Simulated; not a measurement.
Results of a calculation; reference values are marked as such.
Dynamic dipole polarisability and lines of the rutherfordium ion Rf2+, [Rn] 5f14 7s2. Code: a radial shooting solver on a logarithmic mesh with Libxc functionals. Model: scalar-relativistic Kohn-Sham, PBE, spin-polarised, spherical densities, finite nucleus; Fermi nuclear charge, rms radius of each element as measured or else 0.836 A^(1/3) + 0.57 fm. Time-dependent linear response with the Hartree and adiabatic LDA kernel, continuum included through the Sternheimer equations, no spin-orbit coupling, so fine structure and intercombination lines are absent. Lines are the poles of the dipole polarisability below minus the highest occupied eigenvalue, found on a grid refined at the orbital gaps; the lowest seven at most are given, and weak or close lines can be missed. The first line takes the name of the lowest orbital gap if no other gap lies below it; otherwise a line is named after a gap within 0.6 % of it, if that gap stands alone.

photon energy (eV)  alpha (bohr^3)
0                            28.19
0.333                        28.22
1.667                        29.15
3.000                        31.62
4.333                        36.69
5.666                        47.71
7.000                        81.15
8.333                         1480
9.666                       -65.90
10.999                      -26.63
12.333                      -13.90
13.666                      -7.198
14.999                      -15.28
16.333                      -1.479
17.666                       2.254

Lines (eV, oscillator strength): 8.399 (147.6 nm, 7s-7p), f = 2.21; 14.917 (83.12 nm, 7s-8p), f = 0.0375; 19.484 (63.63 nm, unassigned), f = 0.0784. Higher lines, where found, are left out when the end of the mesh affects them. Those listed give 83 % of the static polarisability (sum of f/w^2). Orbital energy gaps for comparison: 7s-7p 7.574 eV; 7s-8p 14.951 eV; 7s-9p 17.302 eV; 5f-6d 18.077 eV. At laser wavelengths: 1550 nm 28.40, 1064 nm 28.65, 780 nm 29.06, 532 nm 30.15, 355 nm 33.09, 266 nm 38.61, 193 nm 61.08 bohr^3.

The calculation behind this needed 14 s (wall time) on one thread (processor not recorded).
